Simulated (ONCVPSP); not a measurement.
# Fr ONCV: all-electron and pseudo phase curves

```json
{
 "Element": "Fr",
 "Generator": "ONCVPSP 4.0.1",
 "Type": "optimised norm-conserving Vanderbilt (ONCV)",
 "Functional": "PBE",
 "Relativity": "scalar-relativistic",
 "Frozen core": "[Xe] 4f14 5d10",
 "Valence charge": "9",
 "Reference configuration": "6s2 6p6 7s1",
 "Partial waves": "6s+7s: rc 3.20 bohr, ncon 4, nbas 7, qcut 3.6 1/bohr, 2 projectors; 6p: rc 2.35 bohr, ncon 3, nbas 8, qcut 3.5 1/bohr, 2 projectors, debl 0.8 Ha; d scattering state at 0.23 Ha: rc 3.45 bohr, ncon 4, nbas 9, qcut 2.5 1/bohr, 3 projectors, debl 0.5 Ha",
 "Local potential": "polynomial inside 1.95 bohr (lpopt 5, dvloc0 6 Ha)",
 "Core correction": "none"
}
```

In the d channel the program set the typed energies aside and used 0.050, 0.550, 1.050 Ha.

The phase is arctan(r·R′/R) of the radial function R(r), unwrapped; energies in Ha, scanned from -3 to 5 Ha. A pole is an energy at which the radial function vanishes at the test radius. The pseudo phase is shifted by a multiple of π to meet the all-electron one at the reference energy, and phase errors are pseudo minus all-electron; the curves can meet again beyond the range given. Levels narrower than the energy grid can be missing from the lists of poles. Where the grid stepped over a known ghost or core level, its pole and its step of π were put in at the level’s energy.

```tsv
channel	radius (bohr)	reference energy (Ha)	poles, all-electron	poles, pseudo	unbroken range about the reference energy with phases within 0.05 rad	phase error 1 Ha above the reference energy (rad)
s	3.25	-0.08	-0.99, 1.46	-0.99, 1.38, 3.48	below 1.9	-0.006
p	2.38	-0.45	0.55	0.55, 4.33	below 2.1	-0.000
d	3.51	0.05	-2.12, 0.53, 2.77	0.53, 2.76	-2.1 to 3.7	+0.000
```

Phases in the d channel:

| E (Ha) | all-electron | pseudo |
| --- | --- | --- |
| -2.98 | 4.579 | 1.437 |
| -2.76 | 4.572 | 1.431 |
| -2.54 | 4.565 | 1.424 |
| -2.32 | 4.557 | 1.416 |
| -2.10 | 1.414 | 1.406 |
| -1.88 | 1.395 | 1.395 |
| -1.66 | 1.381 | 1.381 |
| -1.44 | 1.363 | 1.363 |
| -1.22 | 1.339 | 1.339 |
| -1.00 | 1.306 | 1.306 |
| -0.78 | 1.255 | 1.255 |
| -0.56 | 1.165 | 1.165 |
| -0.34 | 0.954 | 0.954 |
| -0.12 | 0.162 | 0.162 |
| 0.10 | -1.083 | -1.083 |
| 0.32 | -1.431 | -1.431 |
| 0.54 | -1.575 | -1.575 |
| 0.76 | -1.682 | -1.682 |
| 0.98 | -1.815 | -1.815 |
| 1.20 | -2.123 | -2.123 |
| 1.42 | -3.412 | -3.412 |
| 1.64 | -4.289 | -4.289 |
| 1.86 | -4.497 | -4.497 |
| 2.08 | -4.586 | -4.586 |
| 2.30 | -4.639 | -4.640 |
| 2.52 | -4.677 | -4.678 |
| 2.74 | -4.708 | -4.710 |
| 2.96 | -4.737 | -4.741 |
| 3.18 | -4.768 | -4.775 |
| 3.40 | -4.805 | -4.819 |
| 3.62 | -4.860 | -4.895 |
| 3.84 | -4.962 | -5.084 |
| 4.06 | -5.273 | -6.211 |
| 4.28 | -6.786 | -7.459 |
| 4.50 | -7.502 | -7.661 |
| 4.72 | -7.660 | -7.736 |
| 4.94 | -7.729 | -7.777 |

Cost: the ONCVPSP run behind this took 5.5 s on one thread (processor not recorded).
